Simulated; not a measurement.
B I, 5 electrons, occupied as [He] 2s2 2p1 (the NIST ground configuration).

Method: Dirac Kohn-Sham, BLYP, spin-unpolarised, spherical densities, finite nucleus; open shells fill j = l - 1/2 first; Fermi nuclear charge, rms radius 2.406 fm; computed with a radial shooting solver on a logarithmic mesh with Libxc functionals.

Energy parts (eV):
| part | energy |
|---|---|
| total | -670.619 |
| kinetic | 668.704 |
| electron-nucleus | -1549.784 |
| Hartree | 315.044 |
| exchange-correlation | -104.583 |

Orbitals (lengths in bohr, moments of r in powers of bohr; r(90%) holds 90 % of the orbital's charge):
[
 {"orbital": "1s1/2", "occ.": "2", "eigenvalue (eV)": "-181.0528", "<r>": "0.3295", "r(90%)": "0.593"},
 {"orbital": "2s1/2", "occ.": "2", "eigenvalue (eV)": "-9.3003", "<r>": "1.952", "r(90%)": "3.13"},
 {"orbital": "2p1/2", "occ.": "1", "eigenvalue (eV)": "-3.5380", "<r>": "2.308", "r(90%)": "4.01"},
 {"orbital": "2p3/2", "occ.": "0", "eigenvalue (eV)": "-3.5346", "<r>": "2.309", "r(90%)": "4.01"}
]

The highest occupied level is 2p1/2 at -3.538 eV. The electron density at the nucleus is 73.6 e/bohr^3. Summed over all electrons, <r^2> = 16.49 bohr^2, which gives a Langevin (diamagnetic) susceptibility term of -13.1 x 10^-6 cm^3/mol. For comparison, the ionisation energy in NIST's Atomic Spectra Database is 8.298 eV (measured). In exact Kohn-Sham theory the highest level is minus the ionisation energy, but local and semilocal functionals leave it too shallow, through self-interaction and a potential that decays too fast; potentials with the right tail come closer. The density falls to 0.001 e/bohr^3 at r = 3.92 bohr.

Run on one thread of a shared host, so times are rough (Arm Neoverse V2): 0.04 s of CPU time, 0.04 s wall, 18 iterations on 2208 mesh points.

Beside tabulated values, note that spin-unpolarised runs miss the spin-polarisation part of the exchange energy of open shells.
